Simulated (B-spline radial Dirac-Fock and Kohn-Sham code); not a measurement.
Elastic scattering of 538 eV electrons by neutral radon

Calculated with an atomic code on a B-spline grid, using relativistic (Dirac) partial waves in the static field of the Dirac-Fock atom with Furness-McCarthy exchange, without polarisation or absorption potentials.

The run's input, task.json:

```json
{"items": [{
  "Z": 86,
  "q": 0,
  "cfg": [[1, 0, 2], [2, 0, 2], [2, 1, 6], [3, 0, 2], [3, 1, 6], [3, 2, 10], [4, 0, 2], [4, 1, 6], [4, 2, 10], [4, 3, 14], [5, 0, 2], [5, 1, 6], [5, 2, 10], [6, 0, 2], [6, 1, 6]],
  "A": 222,
  "rrms": 5.6915,
  "do": "elastic",
  "energies": [[538.0, 0]],
  "theta": [0, 10, 20, 30, 40, 50, 60, 70, 80, 90, 100, 110, 120, 130, 140, 150, 160, 170, 180]
}]}
```

Run with: `python xray2_run.py task.json out`

```
θ (°)  dσ/dΩ (Å²/sr)  Sherman function
    0           37.9             0.000
   10           9.90             0.003
   20           1.52            -0.005
   30          0.310            -0.056
   40          0.226             0.026
   50          0.257             0.094
   60          0.102             0.173
   70        0.00172            -0.612
   80         0.0807            -0.138
   90          0.160            -0.049
  100          0.101            -0.017
  110         0.0134            -0.182
  120         0.0350            -0.229
  130          0.103            -0.107
  140         0.0826            -0.096
  150        0.00970            -0.216
  160         0.0371             0.049
  170          0.180             0.012
  180          0.265             0.000
```

The total elastic cross section is 4.48 Å², the first transport cross section 1.05 Å² and the second, weighted with (3/2) sin²θ, 1.37 Å². The mean deflection is ⟨1 − cos θ⟩ = 0.234, and 10 % of the collisions scatter beyond 90°.

On this grid of angles the cross section has minima near 40°, 70°, 110°, 150°, from interference among the few low partial waves with large phase shifts.

Phase shifts modulo π (rad) for κ = −1 to −5: -0.417, 0.451, 1.287, -1.208, -0.422.
